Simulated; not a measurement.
Consider the redistribution: `F[SiH](Cl)S[SiH2]Cl` + `BCN(B)C` → `BN(C)[SiH2]Cl` + `BCS[SiH](F)Cl`.

Gas-phase electronic energies from the program, PBE0-D4/def2-TZVP geometries. CCSD(T)/CBS is the MP2 limit (def2-TZVPP, def2-QZVPP) plus CCSD(T) − MP2 in def2-TZVPP, frozen cores. DFT in def2-TZVPP. B3LYP here is the variant with VWN-RPA as its local correlation; programs differ in this. One conformer a species, not always the lowest. Close contacts that the SMILES don't draw, and that count in the energies: S···B 2.11 Å in `BCS[SiH](F)Cl`.

```json
{"level": "B3LYP-D4", "ΔE (kJ/mol)": "-22.4"}
{"level": "B2PLYP", "ΔE (kJ/mol)": "-26.8"}
{"level": "B3LYP", "ΔE (kJ/mol)": "-19.8"}
{"level": "HF/def2-TZVPP", "ΔE (kJ/mol)": "1.3"}
{"level": "CCSD/def2-TZVPP", "ΔE (kJ/mol)": "-25.9"}
{"level": "CCSD(T)/def2-TZVPP", "ΔE (kJ/mol)": "-32.5"}
{"level": "HF/def2-QZVPP", "ΔE (kJ/mol)": "0.9"}
{"level": "MP2/def2-QZVPP", "ΔE (kJ/mol)": "-39.0"}
```

(1) What does CCSD(T)/CBS give? (Best estimate.)

Largest T1 diagnostic among the species: 0.013.

Answers

(1) Computed: -31.1 kJ/mol. The listed levels differ from it by 8.7, 4.3, 11.3, 32.4, 5.2, -1.4, 32.0, -7.9 kJ/mol.

From PBE to PBE0 (25 % exact exchange), in def2-TZVPP and without D4, ΔE moves by +3.1 kJ/mol. In def2-TZVPP, CCSD(T) changes the Hartree–Fock value by −33.7 kJ/mol (the triples alone add −6.5 kJ/mol) and MP2 changes it by −40.9 kJ/mol.

CCSD(T)/CBS has its own doubt, a few kJ/mol and more with outer-core shells, so smaller differences from it don't rank the levels.

Wall-clock times of runs on species here (9 to 14 atoms): PBE0-D4/def2-TZVPP single point (4 runs), 2.3 to 6 s each on 2 to 4 threads, plus one NVIDIA H100 GPU for one of the runs; PBE0-D4/def2-TZVP vibrational analysis (2 runs), 3.1 to 4.2 min each on 4 threads. They ran on various AMD EPYC, Arm Neoverse and Intel Xeon processors. The hosts and some GPUs were shared, and the program was a development build.
